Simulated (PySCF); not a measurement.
One of the candidates below gave these computed data.

All candidates are C5H5F3.

* Dipole: 2.31 D [CAM-B3LYP/def2-SVPD]
* Polarisability: 56.6 au [CAM-B3LYP/def2-SVPD]
* UV, strongest line: among the 6 lowest singlet transitions: S4 at 8.38 eV (148 nm, f = 0.121) [TDDFT CAM-B3LYP/def2-SVPD]
* UV, first state: lowest singlet excitation: 7.71 eV (161 nm, f = 0.015) [TDDFT CAM-B3LYP/def2-SVPD]
* Rotational structure: rotational constants A, B, C: 3.518, 1.789, 1.614 GHz [PBE0-D3(BJ)/def2-SVP]

Gas-phase values; electronic properties from PySCF, density fitting. Levels stand in brackets. Geometry: PBE0-D3(BJ)/def2-SVP; no solvent, vibrations or thermal averaging.

Question: Which candidate is it?
A. `FC(F)(F)[C@]12C[C@H]1C2`
B. `FC(F)=C(F)C1CC1`
C. `CCC#CC(F)(F)F`

Answer: A. It is `FC(F)(F)[C@]12C[C@H]1C2`. Numbering: `[F:1][C:2]([F:3])([F:4])[C@:5]12[CH2:6][C@H:7]1[CH2:8]2`. Its formula, C5H5F3, gives 2 degrees of unsaturation: 2 rings and 0 π bonds in the structure found. The optimised geometry has point group Cs and is an asymmetric top.

The others, at the same levels:
- `FC(F)=C(F)C1CC1` fails: its computed lowest singlet excitation is 6.28 eV (197 nm, f = 0.010) (against 7.71 eV), static isotropic polarisability is 61.4 au (against 56.6 au) and rotational constant A is 4.032 GHz (against 3.518 GHz).
- `CCC#CC(F)(F)F` fails: its computed lowest singlet excitation is 6.33 eV (196 nm, f = 0.000) (against 7.71 eV), static isotropic polarisability is 63.2 au (against 56.6 au) and rotational constant A is 4.589 GHz (against 3.518 GHz).

Each candidate is one conformer, not necessarily the lowest. The conformers computed, where there is a choice (atom-mapped SMILES and torsion angles):
- `[F:1][C:2]([F:3])([F:4])[C@:5]12[CH2:6][C@H:7]1[CH2:8]2`: F1–C2–C5–C6 20°
- `[F:1][C:2]([F:3])=[C:4]([F:5])[CH:6]1[CH2:7][CH2:8]1`: C2–C4–C6–C7 148°

Wall times with 13 atoms in the input: PBE0-D3(BJ)/def2-SVP geometry optimisation (3 runs), 55 s to 2.7 min each; TDDFT CAM-B3LYP/def2-SVPD (3 runs), 90 to 96 s each. They ran on one thread of Arm Neoverse V2 (where recorded). The times give a sense of scale, and aren't a controlled comparison. Some hosts were shared with other jobs, which can slow a run.
